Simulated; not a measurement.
Kinetic energies: the exact non-interacting value of the Kohn-Sham orbitals and orbital-free approximations, as 100 (|E| - |E exact|)/|E exact|, negative where the magnitude is too small. Species: Og [Rn] 5f14 6d10 7s2 7p6; Ge3+ [Ar] 3d10 4s1; Sr37+ 1s1; C2+ [He] 2s2; B+ [He] 2s2. Calculated with a radial shooting solver on a logarithmic mesh with Libxc functionals: non-relativistic Kohn-Sham, PBE, spin-polarised, spherical densities, point nucleus. Every spin shell is full or empty, so the densities are truly spherical. Functionals are evaluated on that one density, not self-consistently.

functional            Og     Ge3+    Sr37+      C2+       B+
exact (hartree)  46322.7  2073.26  721.751  36.3762  24.2139
Thomas-Fermi       -4.08    -6.18    -8.23   -10.48   -10.35
von Weizsacker    -68.94   -51.66    0.00    -9.32    -8.20
TF + vW           +26.98   +42.17   +91.77   +80.20   +81.45
TF + vW/9          -0.63    -0.81    +2.88    -0.41    -0.15
TF + vW/5          +2.13    +3.49   +11.77    +7.65    +8.01
LC94               +0.03    -0.05    +2.36    -0.39    -0.16
APBEK              +0.04    +0.04    +2.20    -0.37    -0.14
revAPBEK           +0.15    +0.27    +3.10    +0.42    +0.66
Perdew 92          -0.62    -0.80    +2.90    -0.39    -0.13
Thakkar            -0.89    -0.52    +2.55    -0.19    +0.06
Pearson            -0.74    -1.21    -2.22    -4.56    -4.38
LKT               +13.75   +22.85   +62.79   +51.83   +52.83
PG1               +10.68   +18.09   +55.48   +44.54   +45.49
DePristo-Kress     -0.21    -0.14    +3.09    -1.78    -1.60
Ernzerhof          -0.46    -0.43    +6.85    +1.58    +1.88

Cost: 5 timed runs behind this took 0.04 to 0.35 s of wall time each (median 0.07 s), on one thread (processor not recorded).
